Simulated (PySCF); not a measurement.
Species: C6H11OPSi.
Bonds: C1–Si2, Si2–C3, Si2–C4, Si2–C5, C5–O6 (aromatic), O6–C7 (aromatic), C7–C8 (aromatic), C8–P9 (aromatic), C5–P9 (aromatic). Hydrogens: H10, H11, H12 on C1; H13, H14, H15 on C3; H16, H17, H18 on C4; H19 on C7; H20 on C8.

Probes without a nucleus sit at each ring's centroid and 1 Å off its mean plane on both sides; NICS is minus the shielding there, NICSzz its component along the normal. Level: GIAO PBE0/pcSseg-1 (PySCF, non-relativistic, gas phase) on the GFN2-xTB geometry, one conformer.

Ring bond lengths (Å), with Mayer bond orders in brackets: C5–O6 1.347 (1.02), O6–C7 1.330 (1.10), C7–C8 1.356 (1.59), C8–P9 1.765 (1.16), P9–C5 1.725 (1.53).

Q: Give the NICS values of each ring in ppm.

A: 
```json
{"ring": "C5–O6–C7–C8–P9", "type": "5-membered ring with O and P; formal bonds all aromatic", "NICS(0)": "-12.0", "NICS(1), two faces": "-11.7 / -11.8", "NICS(1)zz, two faces": "-27.8 / -28.0", "rms pucker (Å)": "0.00", "centre to ring atoms, mean (Å)": "1.27"}
```

Q: What can be read from them?

A: 
- C5–O6–C7–C8–P9: mean NICS(1)zz -27.9 ppm, shielded.

Q: And the bond-length index? HOMA = 1 − mean of α(R − Ropt)² over the ring bonds, with Krygowski's 1993 parameters (CC: Ropt 1.388 Å, α 257.7 Å⁻²; CO: Ropt 1.265 Å, α 157.38 Å⁻²; CP: Ropt 1.698 Å, α 118.91 Å⁻²).

A: 
- C5–O6–C7–C8–P9: HOMA 0.48; the largest term is that of C5–O6, α(R − Ropt)² = 1.05.

Q: What is the mean of the two in-plane components of NICS at the first NICS(1) probe listed for ring C5–O6–C7–C8–P9, 1 Å off the ring?

A: The isotropic value is a third of the trace: (3 × -11.7 − (-27.8))/2 = -3.6 ppm.

Q: Give the inner angles of the rings and the Hirshfeld charges of the ring atoms.

A: 
- C5–O6–C7–C8–P9: C5 114.0° (-0.090 e), O6 112.2° (-0.043 e), C7 115.5° (+0.016 e), C8 110.4° (-0.145 e), P9 87.9° (+0.042 e); sum 540.0° against 540° for a flat convex ring.

Shape of the structure used: `[CH3:1][Si:2]([CH3:3])([CH3:4])[c:5]1[o:6][cH:7][cH:8][p:9]1`: C1–Si2–C5–O6 13°.

Time and hardware: the PBE0/pcSseg-1 NMR shielding run behind this (20 atoms in its input) took 2.2 min of wall time on one thread (processor not recorded).
